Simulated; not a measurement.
Valence configurations of the einsteinium ion Es+ (all share [Rn]). All-electron calculation, Dirac Kohn-Sham, PBE, spin-unpolarised, spherical densities, finite nucleus; open shells fill j = l - 1/2 first; Fermi nuclear charge, rms radius 5.85 fm (estimated from 0.836 A^(1/3) + 0.57 fm). Program: a radial shooting solver on a logarithmic mesh with Libxc functionals. Energies are relative to 5f11 7s1; eigenvalues in eV.

valence,E (eV),e(5f5/2),e(5f7/2),e(6d3/2),e(7p1/2),e(7s1/2)
5f11 7s1,0.000,-11.973,-10.194,-,-,-9.445
5f10 7s1 7p1,6.737,-18.755,-16.869,-,-7.501,-11.523
5f12,0.995,-7.169,-5.495,-,-,-
5f11 7p1,3.513,-13.127,-11.345,-,-6.588,-
5f10 7s2,2.755,-17.648,-15.764,-,-,-10.892
5f10.5 7s1 7p0.5,2.724,-15.302,-13.469,-,-6.761,-10.507
5f10 6d1 7s1,4.831,-16.111,-14.234,-8.003,-,-10.216
5f10.5 7s1.5,0.862,-14.730,-12.899,-,-,-10.171
5f11 6d0.5 7s0.5,1.383,-11.379,-9.603,-6.360,-,-9.170
5f10 6d0.5 7s1 7p0.5,5.691,-17.415,-15.533,-8.887,-6.984,-10.871

NIST lists [Rn] 5f11 7s1 as the ground configuration; this level of theory agrees among the configurations tried. The energies are those of spherical spin-averaged densities, not of single terms.

Run times: 10 timed runs behind this took 0.18 to 0.21 s of wall time each (median 0.2 s), on one thread (processor not recorded).
